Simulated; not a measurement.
The curium ion Cm61+, configuration [Ar] 3d10 4s2 4p5.

Calculated with a radial shooting solver on a logarithmic mesh with Libxc functionals: Dirac Kohn-Sham, relativistic LDA (MacDonald-Vosko exchange, VWN5 correlation), spin-unpolarised, spherical densities, finite nucleus; open shells fill j = l - 1/2 first; Fermi nuclear charge, rms radius 5.8153 fm.

Energy parts (eV):
total: -766110.72
kinetic: 974538.46
electron-nucleus: -1863057.28
Hartree: 129927.34
exchange-correlation: -7519.24

Orbitals (lengths in bohr, moments of r in powers of bohr):
| orbital | occ. | eigenvalue (eV) | <r^4> |
|---|---|---|---|
| 1s1/2 | 2 | -130983.2 | 1.591e-07 |
| 2s1/2 | 2 | -27830.12 | 0.00002094 |
| 2p1/2 | 2 | -27046.33 | 0.00001178 |
| 2p3/2 | 4 | -22374.88 | 0.00002370 |
| 3s1/2 | 2 | -9671.539 | 0.0006963 |
| 3p1/2 | 2 | -9321.103 | 0.0005795 |
| 3p3/2 | 4 | -8190.651 | 0.0009388 |
| 3d3/2 | 4 | -7654.449 | 0.0005716 |
| 3d5/2 | 6 | -7425.752 | 0.0006541 |
| 4s1/2 | 2 | -4664.264 | 0.009751 |
| 4p1/2 | 2 | -4507.562 | 0.009287 |
| 4p3/2 | 3 | -4118.618 | 0.01322 |

The highest occupied level is 4p3/2 at -4118.6 eV. Summed over all electrons, <r^2> = 1.017 bohr^2, which gives a Langevin (diamagnetic) susceptibility term of -0.806 x 10^-6 cm^3/mol. For comparison, the ionisation energy in NIST's Atomic Spectra Database is 4156 eV (theoretical). In exact Kohn-Sham theory the highest level is minus the ionisation energy, but local and semilocal functionals leave it too shallow, through self-interaction and a potential that decays too fast; potentials with the right tail come closer. The electron density at the nucleus is 8.519e+06 e/bohr^3.

Beside tabulated values, note that spin-unpolarised runs miss the spin-polarisation part of the exchange energy of open shells.

Run time: the calculation behind this took 0.09 s of wall time on one thread (processor not recorded).
